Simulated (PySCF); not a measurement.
Two structures of CH₇FOSi, singlet, reached by relaxing down either side of one saddle point (PBE0-D4/def2-TZVP). Energies are electronic, without zero-point energy. Program: PySCF 2.14 with density fitting (its default auxiliary sets; JK sets also for MP2 and CCSD(T)). Basis: def2-TZVPP and def2-QZVPP. Cores are frozen in the correlated methods. Extrapolation: Hartree–Fock as exp(−7.88 √X), correlation as X^−2.97. First:

```
11
angstrom
Si -0.8563 1.3530 -0.9862
F -1.5288 -0.0840 -1.2662
H 0.6163 1.2242 -1.0529
H -1.3242 2.2369 -2.0845
H -1.3226 1.8750 0.3146
H -0.6751 -1.1743 0.5456
O -0.0574 -0.6513 1.0634
C 1.2345 -1.1959 0.9097
H 1.2922 -2.2259 1.2787
H 1.5720 -1.1755 -0.1333
H 1.9147 -0.5828 1.5011
```

Second:

```xyz
11
angstrom
Si 0.2773 1.4767 -0.1480
F -2.4004 -1.1463 -0.9961
H 1.4732 1.5320 -1.0287
H -0.8506 2.2385 -0.7229
H 0.6469 1.9850 1.1988
H -1.6419 -0.7014 -0.6558
O -0.2562 -0.0902 -0.0224
C 0.5709 -1.1220 0.4947
H -0.0146 -2.0409 0.5176
H 1.4476 -1.2734 -0.1421
H 0.8990 -0.8842 1.5109
```

Q: Which bonds change from the first to the second?

A: SiH₃F ([F][SiH3]) + CH₄O ([CH3][OH]) → CH₆OSi ([CH3][O][SiH3]) + HF; bonds formed: Si1–O7, F2–H6; bonds broken: Si1–F2, H6–O7.

Q: Give the saddle point's structure and its height above each. (An estimate is asked for; the value comes from the calculation.)

A: Computed: 115.1 kJ/mol above the first and 98.0 kJ/mol above the second (CCSD(T) at an estimated basis limit (MP2 extrapolated from triple and quadruple zeta, plus CCSD(T) − MP2 in triple zeta)).
```xyz
11
angstrom
Si -0.3609 1.0811 -0.6683
F -1.3823 -0.3684 -1.5578
H 0.5430 1.0240 -1.8397
H -1.5970 1.8855 -0.7362
H 0.4787 1.8274 0.3383
H -0.9467 -0.8436 -0.4741
O -0.4292 -0.3821 0.3833
C 0.7107 -0.9529 1.0137
H 0.3694 -1.6970 1.7326
H 1.3690 -1.4176 0.2764
H 1.2452 -0.1563 1.5316
```

The T1 diagnostic stays at or below 0.012.

The step is the kind of ligand exchange by which a precursor binds to a hydroxyl group, or is hydrolysed, in atomic layer deposition of oxides.

Labels in which every atom is bracketed show which atoms are joined, not bond orders.

For scale, one of the runs: CCSD(T)/def2-TZVPP, 233 basis functions, launched by `OMP_NUM_THREADS=4 python run.py`. Time: 16 min of wall clock on 4 CPU threads of an Arm Neoverse V1; the host was shared. Peak host memory: 4.5 GiB.
